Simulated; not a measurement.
Po11+, 73 electrons, occupied as [Kr] 4d10 4f14 5s2 5p5 5d6 (not the ground configuration).

Calculated with a radial shooting solver on a logarithmic mesh with Libxc functionals: scalar-relativistic Kohn-Sham, BLYP, spin-polarised, spherical densities, finite nucleus; open shells are filled with parallel spins first (spin-orbit coupling, left out, can overturn this in heavy ions); Fermi nuclear charge, rms radius 5.5628 fm.

Energy parts (hartree):
total: -22148.3650
kinetic: 25197.6730
electron-nucleus: -54905.1745
Hartree: 7956.2014
exchange-correlation: -397.0649

Orbitals (lengths in bohr, moments of r in powers of bohr; <r^-3> diverges for s and p1/2):
1s up: occ. 1; eigenvalue (hartree) -3432.885; <r> 0.01554; <r^4> 3.136e-07; <1/r> 105.2
1s down: occ. 1; eigenvalue (hartree) -3432.877; <r> 0.01554; <r^4> 3.136e-07; <1/r> 105.2
2s up: occ. 1; eigenvalue (hartree) -625.4608; <r> 0.06539; <r^4> 0.00004477; <1/r> 24.73
2s down: occ. 1; eigenvalue (hartree) -625.4329; <r> 0.06539; <r^4> 0.00004477; <1/r> 24.73
2p up: occ. 3; eigenvalue (hartree) -534.8201; <r> 0.05967; <r^4> 0.00003774; <r^-3> 32580; <1/r> 21.54
2p down: occ. 3; eigenvalue (hartree) -534.7942; <r> 0.05967; <r^4> 0.00003774; <r^-3> 32580; <1/r> 21.54
3s up: occ. 1; eigenvalue (hartree) -157.0885; <r> 0.1687; <r^4> 0.001598; <1/r> 9.163
3s down: occ. 1; eigenvalue (hartree) -157.0739; <r> 0.1687; <r^4> 0.001598; <1/r> 9.163
3p up: occ. 3; eigenvalue (hartree) -131.2694; <r> 0.1710; <r^4> 0.001803; <r^-3> 7630; <1/r> 8.243
3p down: occ. 3; eigenvalue (hartree) -131.2532; <r> 0.1710; <r^4> 0.001802; <r^-3> 7630; <1/r> 8.243
3d up: occ. 5; eigenvalue (hartree) -105.6851; <r> 0.1551; <r^4> 0.001384; <r^-3> 912.1; <1/r> 7.721
3d down: occ. 5; eigenvalue (hartree) -105.6621; <r> 0.1551; <r^4> 0.001383; <r^-3> 912.1; <1/r> 7.721
4s up: occ. 1; eigenvalue (hartree) -41.83714; <r> 0.3698; <r^4> 0.03420; <1/r> 3.962
4s down: occ. 1; eigenvalue (hartree) -41.80529; <r> 0.3698; <r^4> 0.03418; <1/r> 3.961
4p up: occ. 3; eigenvalue (hartree) -33.36516; <r> 0.3949; <r^4> 0.04607; <r^-3> 1908; <1/r> 3.551
4p down: occ. 3; eigenvalue (hartree) -33.33427; <r> 0.3948; <r^4> 0.04595; <r^-3> 1907; <1/r> 3.551
4d up: occ. 5; eigenvalue (hartree) -23.79280; <r> 0.4134; <r^4> 0.06054; <r^-3> 203.3; <1/r> 3.200
4d down: occ. 5; eigenvalue (hartree) -23.75686; <r> 0.4130; <r^4> 0.06014; <r^-3> 203.4; <1/r> 3.201
4f up: occ. 7; eigenvalue (hartree) -13.27938; <r> 0.4259; <r^4> 0.08647; <r^-3> 42.56; <1/r> 2.828
4f down: occ. 7; eigenvalue (hartree) -13.23606; <r> 0.4244; <r^4> 0.08458; <r^-3> 42.73; <1/r> 2.834
5s up: occ. 1; eigenvalue (hartree) -13.00804; <r> 0.7907; <r^4> 0.6786; <1/r> 1.736
5s down: occ. 1; eigenvalue (hartree) -12.83296; <r> 0.7878; <r^4> 0.6720; <1/r> 1.746
5p up: occ. 3; eigenvalue (hartree) -10.47281; <r> 0.8798; <r^4> 1.056; <r^-3> 417.2; <1/r> 1.525
5p down: occ. 2; eigenvalue (hartree) -10.27776; <r> 0.8784; <r^4> 1.058; <r^-3> 422.1; <1/r> 1.531
5d up: occ. 5; eigenvalue (hartree) -7.50432; <r> 1.024; <r^4> 2.022; <r^-3> 37.37; <1/r> 1.278
5d down: occ. 1; eigenvalue (hartree) -7.30759; <r> 1.029; <r^4> 2.086; <r^-3> 37.21; <1/r> 1.274

The highest occupied level is 5d down at -198.85 eV. The spin density at the nucleus is -48.13 e/bohr^3 (1s -5.09, 2s -6.79, 3s 1.89, 4s 9.35, 5s -47.47). Summed over all electrons, <r^2> = 19.74 bohr^2, which gives a Langevin (diamagnetic) susceptibility term of -15.6 x 10^-6 cm^3/mol. The electron density at the nucleus is 3.489e+06 e/bohr^3 (large components only). Spin moment in Bohr magnetons: 5.

Run time: the run behind this needed 0.35 s of wall time on one thread (processor not recorded).
